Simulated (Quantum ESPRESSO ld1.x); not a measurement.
Values are calculated unless marked as measured or tabulated.
All-electron atom: Cf+ in [Rn] 5f10 7s1 (the NIST ground configuration).

Code: ld1.x of Quantum ESPRESSO 7.5. Model: Dirac Kohn-Sham, rPW86 exchange with PBE correlation, spin-unpolarised, spherical densities, point nucleus; open shells fill j = l - 1/2 first.

Energy parts (eV):
total: -901058
kinetic: 1151223
electron-nucleus: -2369683
Hartree: 332204
exchange-correlation: -14802

Orbitals (lengths in bohr, moments of r in powers of bohr; <r^-3> diverges for s and p1/2; r(90%) holds 90 % of the orbital's charge):
orbital,occ.,eigenvalue (eV),r(90%),<r^-3>
1s1/2,2,-135496,0.0231,-
2s1/2,2,-25930.5,0.0813,-
2p1/2,2,-25037.1,0.0700,-
2p3/2,4,-19761.4,0.0848,44580
3s1/2,2,-6679.19,0.197,-
3p1/2,2,-6275.81,0.190,-
3p3/2,4,-5039.83,0.217,11380
3d3/2,4,-4423.79,0.193,2036
3d5/2,6,-4183.30,0.201,1506
4s1/2,2,-1767.60,0.413,-
4p1/2,2,-1582.86,0.414,-
4p3/2,4,-1250.75,0.467,3110
4d3/2,4,-964.022,0.470,529.2
4d5/2,6,-904.536,0.486,380.2
4f5/2,6,-527.365,0.482,97.51
4f7/2,8,-511.065,0.489,90.46
5s1/2,2,-406.393,0.832,-
5p1/2,2,-331.663,0.866,-
5p3/2,4,-247.894,0.980,780.0
5d3/2,4,-139.696,1.10,112.9
5d5/2,6,-127.262,1.14,79.67
5f5/2,6,-11.2514,1.92,10.19
5f7/2,4,-9.6475,2.02,9.054
6s1/2,2,-62.2431,1.86,-
6p1/2,2,-40.4522,2.12,-
6p3/2,4,-27.7177,2.55,108.7
6d3/2,0,-6.9753,4.61,5.494
6d5/2,0,-6.4055,4.91,3.516
7s1/2,1,-9.5906,5.15,-
7p1/2,0,-6.0801,6.44,-
7p3/2,0,-4.9695,7.42,10.29

The highest occupied level is 7s1/2 at -9.591 eV. The density falls to 0.001 e/bohr^3 at r = 4.43 bohr. For comparison, the ionisation energy in NIST's Atomic Spectra Database is 12.0 eV (semi-empirical). In exact Kohn-Sham theory the highest level is minus the ionisation energy, but local and semilocal functionals leave it too shallow, through self-interaction and a potential that decays too fast; potentials with the right tail come closer.

Beside tabulated values, note that spin-unpolarised runs miss the spin-polarisation part of the exchange energy of open shells.

Run time: the run behind this needed 1.1 s on one thread (processor not recorded).
